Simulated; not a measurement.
`C[Si](F)(F)F` + `CCCCC(C)(C)C` → `CC(C)(C)C[Si](C)(F)F` + `CCCF`  (formal exchange of groups at the Si–F bond)

Isolated molecules relaxed with PBE0-D4/def2-TZVP; ΔE leaves out vibrations. CCSD(T)/CBS is the MP2 limit (def2-TZVPP, def2-QZVPP) plus CCSD(T) − MP2 in def2-TZVPP, frozen cores. DFT in def2-TZVPP. B3LYP here is the variant with VWN-RPA as its local correlation; programs differ in this. HSE06 is defined as in plane-wave codes. One conformer a species, not always the lowest.

```
             level  ΔE (kJ/mol)  difference from CCSD(T)/CBS
       LDA (SPW92)        182.7                        -17.3
            PBE-D4        174.6                        -25.4
         revPBE-D4        175.5                        -24.5
           BLYP-D4        175.0                        -25.0
            B97M-V        193.3                         -6.7
           PBE0-D4        182.9                        -17.1
          B3LYP-D4        181.8                        -18.2
        r2SCANh-D4        190.3                         -9.7
        r2SCAN0-D4        193.3                         -6.7
          HSE06-D4        182.7                        -17.3
          BHLYP-D4        189.1                        -10.9
      CAM-B3LYP-D4        186.0                        -14.0
           ωB97X-V        184.4                        -15.6
            B2PLYP        193.8                         -6.2
          PBE-QIDH        197.8                         -2.2
               PBE        176.8                        -23.2
            revPBE        175.0                        -25.0
              BLYP        179.0                        -21.0
            r2SCAN        188.6                        -11.4
              PBE0        185.1                        -14.9
             B3LYP        185.8                        -14.2
           r2SCANh        190.8                         -9.2
           r2SCAN0        193.9                         -6.1
             HSE06        184.9                        -15.1
             BHLYP        193.9                         -6.1
         CAM-B3LYP        188.6                        -11.4
           LC-ωPBE        186.6                        -13.4
       HF/def2-SVP        168.3                        -31.7
      MP2/def2-SVP        186.9                        -13.1
     CCSD/def2-SVP        177.3                        -22.7
  CCSD(T)/def2-SVP        176.6                        -23.4
     HF/def2-TZVPP        198.9                         -1.1
    MP2/def2-TZVPP        207.5                          7.5
SCS-MP2/def2-TZVPP        203.0                          3.0
   CCSD/def2-TZVPP        199.2                         -0.8
CCSD(T)/def2-TZVPP        197.8                         -2.2
    MP2/def2-QZVPP        209.9                          9.9
SCS-MP2/def2-QZVPP        205.6                          5.6
      HF/CBS(def2)        202.5                          2.5
     MP2/CBS(def2)        209.8                          9.8
       CCSD(T)/CBS        200.0                            0
```

Largest T1 diagnostic among the species: 0.011.

From r2SCAN to r2SCAN0 (25 % exact exchange), in def2-TZVPP and without D4, ΔE moves by +5.4 kJ/mol. The D4 term adds −4.0 kJ/mol with B3LYP and −2.2 kJ/mol with PBE0; it sums over pairs of atoms, weighted by their polarisabilities, and B3LYP, whose exchange is more repulsive, gets the larger term. At CCSD(T), def2-SVP lies −23.4 kJ/mol from the extrapolated value and def2-TZVPP −2.2 kJ/mol.

CCSD(T)/CBS has its own doubt, a few kJ/mol and more with outer-core shells, so smaller differences from it don't rank the levels.

Wall times of runs on species here (8 to 26 atoms): BHLYP-D4/def2-TZVPP single point (4 runs), 1.5 to 12 s each on 2 to 6 threads, plus one NVIDIA H100 GPU for 2 of the runs; PBE0-D4/def2-TZVPP single point (4 runs), 1.7 to 13 s each on 2 to 6 threads, plus one NVIDIA H100 GPU for 2 of the runs; CAM-B3LYP-D4/def2-TZVPP single point (4 runs), 1.7 to 14 s each on 2 to 6 threads, plus one NVIDIA H100 GPU for 2 of the runs; CCSD(T)/def2-SVP single point (4 runs), 1.9 to 11 s each on 2 to 6 threads, plus one NVIDIA H100 GPU for 2 of the runs; PBE0-D4/def2-TZVP relaxation (4 runs), 7 to 31 s each on 2 to 6 threads, plus one NVIDIA H100 GPU for 2 of the runs; PBE0-D4/def2-TZVP vibrational analysis (2 runs), 71 s each on 2 to 4 threads. The processor was Intel Xeon Platinum 8175M (where recorded). Some hosts and some GPUs were shared with other jobs. The program was a development build.
